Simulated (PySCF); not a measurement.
# Computed properties of C3H7ClSi, SMILES C(=C\[SiH2]C)/Cl

C3H7ClSi, SMILES Cl/C=C/[SiH2]C. Geometry optimised at PBE0-D3(BJ)/def2-SVP. The structure was generated by enumeration; whether it is a known compound was not checked. One conformer was computed; it need not be the lowest. All values are computed for the isolated molecule unless a solvent is named; none is compared with measurement here.

**Structure.** All 30 harmonic modes at PBE0-D3(BJ)/def2-SVP (PySCF) are real, so it is a minimum. With heavy atoms numbered as in [CH3:1][SiH2:2]/[CH:3]=[CH:4]/[Cl:5], the shortest bond between them is C3–C4 at 1.335 Å and the longest C1–Si2 at 1.878 Å.

**Vibrations.** The strongest infrared lines (harmonic, unscaled, degenerate partners summed) lie at 906 cm⁻¹ (232 km/mol, H 75 %, Si 13 %, C 11 %), 1666 cm⁻¹ (171 km/mol, C 95 %), 2216 cm⁻¹ (126 km/mol, H 97 %). The softest mode is at 72 cm⁻¹ and the zero-point energy is 54.8 kcal/mol.

**Electronic structure.** r2SCAN/def2-TZVP (PySCF) places the frontier levels at -6.60 and -1.48 eV, a gap of 5.12 eV, and gives a dipole moment of 1.44 D and a mean polarisability of 78.6 bohr³. PBE/def2-TZVP (PySCF) at the same geometry gives -6.37 and -1.64 eV, so its gap is 0.39 eV narrower. An orbital gap is neither the optical nor the fundamental gap.

**Excitations.** TDA-B3LYP/def2-SVPD (PySCF) has S1 at 6.39 eV (194 nm, f = 0.487, bright); the most intense of the 10 singlets computed lies at 6.39 eV (f = 0.49). T1 (TDA) is at 4.02 eV, 2.37 eV under S1. TDA-PBE/def2-SVPD (PySCF) puts S1 at 5.88 eV, but there it is a different, nearly dark state; the bright one lies at 5.99 eV. No vertical singlet excitation falls in the visible range (under 3.1 eV).

**NMR.** GIAO shifts at PBE0/pcSseg-1 (PySCF) (non-relativistic, atoms alike by connectivity averaged): ¹³C from -3.2 to 149.3 ppm against TMS; ¹H from 0.6 to 6.8 ppm against TMS; ²⁹Si at -39.2 ppm against TMS. Without spin–orbit terms, shifts of atoms bonded to Cl or Br come out too high.

**Solvation.** SMD-M06-2X/def2-SVP (PySCF) gives 1.9 kcal/mol in water, -2.5 kcal/mol in acetonitrile, -2.5 kcal/mol in ethylethanoate (1 M in both phases, gas-phase geometry); acetonitrile and ethylethanoate hold the molecule about equally well, and both better than water.
